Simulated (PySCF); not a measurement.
## Structure from 2D NMR

Compound of formula C$_{4}$H$_{11}$N$_{3}$Si$_{2}$. Correlations simulated from computed shifts and the bond graph:

HSQC (one-bond C–H):
| δH | δC |
| --- | --- |
| 8.09 | 149.6 |
| 0.61 | -1.4 |

COSY cross peaks (H two or three bonds apart, from the bond graph; peaks can be absent where the dihedral angle is near 90°):
| δH | δH |
| --- | --- |
| 5.57 | 0.61 |

HMBC (two and three bonds, from the bond graph):
| δH | δC |
| --- | --- |
| 8.09 | 141.1 |
| 5.57 | -1.4 |
| 4.56 | 149.6, 141.1 |
| 0.61 | -1.4 |

Carbons without hydrogens: δ 141.1.

- PBE0/pcSseg-1 with gauge-including orbitals
- geometry: GFN2-xTB
- program: PySCF 2.14.0 with density-fitted response routines
- rapidly exchanging positions averaged, no solvent model, non-relativistic Hamiltonian, single conformer

References, each an isolated molecule treated in the same way: TMS for ¹H (σ = 31.72 ppm), ¹³C (σ = 186.93 ppm).

Exchangeable hydrogens are left out of these lists.

Assemble the structure.

Results:

`C[SiH](C)n1ncc([SiH3])n1`.

Atoms are numbered as in `[CH3:1][SiH:2]([CH3:3])[n:4]1[n:5][cH:6][c:7]([SiH3:8])[n:9]1`. Hydrogens are named by the atom that carries them.

1. δC 149.6 is C6, an aromatic CH next to a ring nitrogen (δH 8.09).
2. δC 141.1 is C7, a substituted aromatic carbon next to a ring nitrogen.
3. δC -1.4 is C1/C3, a methyl carbon bonded to Si (δH 0.61).
4. HMBC from δH 8.09 reaches the proton-free carbon C7.
5. HMBC from δH 4.56 reaches the proton-free carbon C7.
6. COSY links 5.57–0.61.

This is the structure that produced the data.

Shifts are as computed. Against solution values, carbons near 30 ppm lie about +3 ppm off and those near 130 ppm about +5 ppm. Of 1211 compounds with measured shifts, 218 miss one by over three times the rms of a fit or turn the order of signals round; such compounds aren't used in these exercises.

Timing: the PBE0/pcSseg-1 NMR shielding run behind this (20 atoms in its input) needed 2 min of wall time on one thread (processor not recorded).
